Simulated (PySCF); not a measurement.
## Radial density of Cm³⁺ (curium, charge +3)

wB97M-V, [Rn] 5f7, high-spin 8S determinant. Calculation: PySCF 2.14, in cc-pVDZ-X2C (9s8p6d4f1g, 100 functions); the spin-free X2C one-electron Hamiltonian (Gaussian nucleus).

```csv
r (bohr),4πr²ρ (e/bohr),4πr²(ρα − ρβ)
0.0110,134.7,0.0019
0.0186,125.6,0.0045
0.0312,179.3,0.0059
0.0525,170.6,0.0068
0.0884,166.5,0.1740
0.149,149.4,1.0657
0.250,132.7,1.6042
0.421,68.02,0.0546
0.707,41.69,5.2427
1.19,17.03,5.7558
2.00,4.766,1.0995
3.37,0.1765,0.0338
5.66,0.0004864,0.0002
```

Densities and radii are taken from the X2C orbitals without a picture-change correction, which distorts them close to the nucleus.

Spin-orbit coupling, which splits the p, d and f shells strongly at this Z, is absent.

The PySCF run behind this took 56 s (wall time) on one thread of Arm Neoverse N1. The host was shared, so the time is rough. Work shared with other runs, such as the integrals, isn't counted.
